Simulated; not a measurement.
Values are calculated unless marked as measured or tabulated.
Mn+, 24 electrons, occupied as [Ne] 3s2 3p5.75 3d5 4s1 4p0.25 (fractional occupations, a model configuration). Code: a radial shooting solver on a logarithmic mesh with Libxc functionals. Model: non-relativistic Kohn-Sham, exchange-only PBE, spin-unpolarised, spherical densities, point nucleus.

X-ray form factor f0, the Fourier transform of the density (f0(0) = 24):

sin(theta)/lambda (1/angstrom)  f0 (electrons)
0.05                                    23.484
0.1                                     22.189
0.15                                    20.564
0.2                                     18.886
0.25                                    17.258
0.3                                     15.717
0.4                                     12.986
0.5                                     10.827
0.6                                      9.243
0.8                                      7.355
1                                        6.324
1.25                                     5.350
1.5                                      4.435
2                                        2.918

The run behind this took 0.12 s of wall time on one thread (processor not recorded).
